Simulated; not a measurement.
The numbers below are computed, except where a source is named.
Isoelectronic series with 45 electrons, each ion in its NIST ground configuration. Code: a radial shooting solver on a logarithmic mesh with Libxc functionals. Model: scalar-relativistic Kohn-Sham, PBE, spin-polarised, spherical densities, finite nucleus; open shells are filled with parallel spins first (spin-orbit coupling, left out, can overturn this in heavy ions); Fermi nuclear charge, rms radius of each element as measured or else 0.836 A^(1/3) + 0.57 fm. Total energies (hartree) and orbital eigenvalues (hartree) (* marks an orbital that is empty in some or all of the ions):

| ion | configuration | E (hartree) | 5s down* | 5s up* | 4d down |
|---|---|---|---|---|---|
| Rh | [Kr] 4d8 5s1 | -4784.06951 | -0.13018 | -0.17498 | -0.18432 |
| Cd3+ | [Kr] 4d9 | -5592.16800 | -1.17866 | -1.19189 | -1.66871 |
| Sb6+ | [Kr] 4d9 | -6472.15564 | -2.77076 | -2.78665 | -4.02947 |
| Xe9+ | [Kr] 4d9 | -7424.76135 | -4.81300 | -4.83128 | -7.05872 |
| La12+ | [Kr] 4d9 | -8451.0802 | -7.28239 | -7.30297 | -10.71290 |
| Nd15+ | [Kr] 4d9 | -9552.4162 | -10.17087 | -10.19372 | -14.97253 |
| Eu18+ | [Kr] 4d9 | -10730.2215 | -13.47676 | -13.50187 | -19.82746 |
| Dy21+ | [Kr] 4d9 | -11986.2119 | -17.20203 | -17.22941 | -25.27205 |
| Tm24+ | [Kr] 4d9 | -13322.2828 | -21.35111 | -21.38079 | -31.30324 |
| Hf27+ | [Kr] 4d9 | -14740.4091 | -25.93018 | -25.96219 | -37.91958 |
| Re30+ | [Kr] 4d9 | -16243.0128 | -30.94736 | -30.98174 | -45.12068 |
| Pt33+ | [Kr] 4d9 | -17832.5736 | -36.41213 | -36.44894 | -52.90693 |
| Tl36+ | [Kr] 4d9 | -19511.9779 | -42.33574 | -42.37503 | -61.27933 |
| Po39+ | [Kr] 4d9 | -21284.3261 | -48.73097 | -48.77281 | -70.23934 |
| Fr42+ | [Kr] 4d9 | -23153.0861 | -55.61244 | -55.65691 | -79.78880 |
| Th45+ | [Kr] 4d9 | -25122.4340 | -62.99733 | -63.04451 | -89.92985 |
| Np48+ | [Kr] 4d9 | -27197.3858 | -70.90601 | -70.95599 | -100.6648 |
| Cm51+ | [Kr] 4d9 | -29382.0552 | -79.35846 | -79.41136 | -111.9966 |
| Es54+ | [Kr] 4d9 | -31682.9291 | -88.38129 | -88.43722 | -123.9280 |

Timing: 19 timed runs behind this took 0.18 to 0.28 s of wall time each (median 0.2 s), on one thread (processor not recorded).
